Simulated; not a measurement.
`[CH3][AlH][SiH2]S` + `N[SiH2]N[SiH](N)O` → `N[SiH2][AlH][SiH2]S` + `CN[SiH](N)O`  (redistribution)

Program: an electronic-structure code. Geometries: PBE0-D4/def2-TZVP. ΔE: electronic, gas phase. CBS: MP2 limit from def2 TZ/QZ plus the TZ coupled-cluster correction, frozen cores. DFT in def2-TZVPP. One conformer a species, not always the lowest. Close contacts that the SMILES don't draw, and that count in the energies: S···Al 2.50 Å in `N[SiH2][AlH][SiH2]S`.

`[CH3][AlH][SiH2]S`:

Cartesian coordinates in Å:
```
C 1.442 -1.580 1.013
Al 1.023 0.064 0.049
Si -1.307 0.653 -0.484
S -1.278 2.532 -1.531
H 0.568 -2.195 1.234
H 2.151 -2.189 0.442
H 1.936 -1.344 1.963
H 2.192 1.045 -0.399
H -2.150 0.770 0.743
H -1.969 -0.388 -1.327
H -2.608 2.631 -1.703
```

`N[SiH2]N[SiH](N)O`:

```xyz
15

N     1.833   -1.163   -0.335
Si    0.201   -1.759   -0.300
N    -0.809   -0.504    0.287
Si   -0.847    1.152   -0.217
N    -1.209    2.085    1.169
O     0.578    1.408   -0.981
H     2.320   -1.038    0.541
H     2.455   -1.564   -1.021
H    -0.023   -2.934    0.590
H    -0.045   -2.167   -1.709
H    -1.518   -0.775    0.953
H    -1.924    1.495   -1.177
H    -0.616    2.062    1.983
H    -1.636    2.990    1.055
H     1.242    0.712   -0.839
```

`N[SiH2][AlH][SiH2]S`:

```xyz
13

N     2.336    1.474    0.692
Si    0.754    0.872    1.042
Al    0.282   -1.232   -0.112
Si   -2.070   -1.631   -0.378
S    -1.066   -0.519   -2.099
H     2.709    1.392   -0.239
H     2.667    2.317    1.136
H     0.649    0.755    2.526
H    -0.365    1.811    0.665
H     1.238   -2.396   -0.607
H    -3.187   -0.737    0.030
H    -2.660   -2.805   -1.078
H    -1.289    0.700   -1.577
```

`CN[SiH](N)O`:

Cartesian coordinates in Å:
```
C 0.073 -1.648 0.984
N -0.089 -0.214 0.999
Si 0.253 0.861 -0.271
N -0.354 0.192 -1.716
O -0.405 2.266 0.293
H 0.972 -1.984 1.517
H 0.156 -1.991 -0.050
H -0.790 -2.156 1.428
H -0.222 0.185 1.914
H 1.683 1.137 -0.599
H 0.087 0.374 -2.601
H -1.313 -0.096 -1.817
H -0.052 3.074 -0.081
```

```tsv
level	ΔE (kJ/mol)
PBE0-D4	132.9
B2PLYP	157.2
PBE0	133.8
MP2/def2-TZVPP	161.9
HF/def2-QZVPP	175.2
MP2/def2-QZVPP	163.5
SCS-MP2/def2-QZVPP	162.8
HF/CBS(def2)	175.4
```

What does CCSD(T)/CBS give? (Best estimate.)

The program gave: +154.3 kJ/mol. The listed levels differ from it by -21.4, 2.9, -20.5, 7.6, 20.9, 9.2, 8.5, 21.1 kJ/mol.

Largest T1 diagnostic among the species: 0.013.

In def2-TZVPP, CCSD(T) changes the Hartree–Fock value by −21.3 kJ/mol (the triples alone add −3.7 kJ/mol) and MP2 changes it by −11.8 kJ/mol. From PBE to PBE0 (25 % exact exchange), in def2-TZVPP and without D4, ΔE moves by +8.6 kJ/mol.

CCSD(T)/CBS has its own doubt, a few kJ/mol and more with outer-core shells, so smaller differences from it don't rank the levels.

Wall-clock times of runs on species here (11 to 15 atoms): PBE0-D4/def2-TZVPP single point (4 runs), 1.9 to 3.3 s each on 2 to 4 threads, plus one NVIDIA H100 GPU for one of the runs; MP2/def2-QZVPP single point (4 runs), 5.5 to 30 s each on 2 to 4 threads, plus one NVIDIA H100 GPU for one of the runs; PBE0-D4/def2-TZVP relaxation (4 runs), 43 to 85 s each on 2 to 4 threads, plus one NVIDIA H100 GPU for one of the runs; CCSD(T)/def2-TZVPP single point (4 runs), 12 s to 4.5 min each on 2 to 4 threads, plus one NVIDIA H100 GPU for one of the runs; PBE0-D4/def2-TZVP vibrational analysis, 3.9 min on 4 threads. They ran on various AMD EPYC and Arm Neoverse processors (where recorded). Some hosts and some GPUs were shared, so the times are rough. The program was a development build.
